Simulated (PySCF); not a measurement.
Species: BGeH5O2S.
Atom-mapped SMILES: `[OH:1][B:2]([OH:3])[GeH2:4][SH:5]` (hydrogens: H6 on O1; H7 on O3; H8, H9 on Ge4; H10 on S5)

Geometry (GFN2-xTB, Å), atoms numbered from 1 in this order:
```
atom  x, y, z in Å
O1    -0.8585   -1.0037    1.2082
B2    -0.8335   -0.1988    0.1337
O3    -1.7571   -0.1417   -0.8343
Ge4    0.7788    1.0216   -0.0703
S5     2.4952   -0.0629   -0.9796
H6    -1.5992   -1.6016    1.3386
H7    -2.5238   -0.7196   -0.8016
H8     1.3307    1.6510    1.1953
H9     0.6219    2.1940   -1.0029
H10    2.3545   -1.1335   -0.2097
```

The closed-shell SCF was solved with PySCF and density fitting under several settings on one GFN2-xTB geometry (grid level 2 and gas phase unless stated).

| settings | basis functions | SCF cycles | E (Eh) | HOMO (eV) | LUMO (eV) | dipole (D) |
| --- | --- | --- | --- | --- | --- | --- |
| PBE0/pcSseg-1 | 141 | 11 | -2652.7705 | -6.76 | -0.45 | 5.46 |
| PBE0/def2-SVPD | 171 | 11 | -2652.5294 | -6.81 | -0.66 | 5.07 |
| mPW1PW91/def2-TZVP, IEF-PCM methanol, grid level 1, start guess huckel | 208 | 11 | -2653.8695 | -7.09 | -0.43 | 6.55 |
| PBE0/aug-cc-pVDZ, energy threshold 1e-07 Eh | 177 | 8 | -2653.0245 | -6.79 | -0.84 | 4.97 |
| PBE0/pcSseg-1, IEF-PCM acetonitrile, grid level 4, start guess atom | 141 | 10 | -2652.7883 | -7.09 | -0.41 | 6.83 |
| KT2/pcSseg-1, IEF-PCM benzene, grid level 1 | 141 | 11 | -2667.6946 | -5.75 | -1.36 | 5.74 |

Problem. Estimate the rows for these settings: (1) HF/3-21G, energy threshold 1e-11 Eh, fitting basis def2-universal-jkfit; (2) PBE0/pcSseg-1, level shift 0.3 Eh.

Solution. 
```csv
settings,basis functions,SCF cycles,E (Eh),HOMO (eV),LUMO (eV),dipole (D)
"HF/3-21G, energy threshold 1e-11 Eh, fitting basis def2-universal-jkfit",72,11,-2637.3505,-9.58,2.91,6.91
"PBE0/pcSseg-1, level shift 0.3 Eh",141,13,-2652.7705,-6.76,-0.45,5.46
```

Problem. Over all rows, what range does the HOMO–LUMO gap span?

Solution. From 4.39 eV (KT2/pcSseg-1, IEF-PCM benzene, grid level 1) to 12.49 eV (HF/3-21G, energy threshold 1e-11 Eh, fitting basis def2-universal-jkfit). The functional of the narrowest has no exact exchange, that of the widest 100 % exact exchange.

Problem. Compare two rows with the functional PBE0: PBE0/aug-cc-pVDZ, energy threshold 1e-07 Eh and PBE0/def2-SVPD. Which energy is lower, and by how much?

Solution. PBE0/aug-cc-pVDZ, energy threshold 1e-07 Eh (177 functions) lies 0.4951 Eh or 311 kcal/mol below PBE0/def2-SVPD (171 functions).

Cycle counts include a coarse-grid stage where the run had one. KT2 was designed for NMR shieldings or shifts; total energies of different functionals aren't comparable. The species at its GFN2-xTB geometry (one conformer only).

Wall times with 10 atoms in the input: TDDFT HF/3-21G, 1.9 s; KT2/pcSseg-1 NMR shielding, 24 s; mPW1PW91/def2-TZVP NMR shielding, 40 s; PBE0/pcSseg-1 NMR shielding (3 runs), 24 to 55 s each; TDDFT PBE0/def2-SVPD, 46 s; PBE0/aug-cc-pVDZ NMR shielding, 62 s. They ran on one thread of Intel Xeon Platinum 8259CL. Each time covers all that its run computed. The hosts were shared with other jobs.
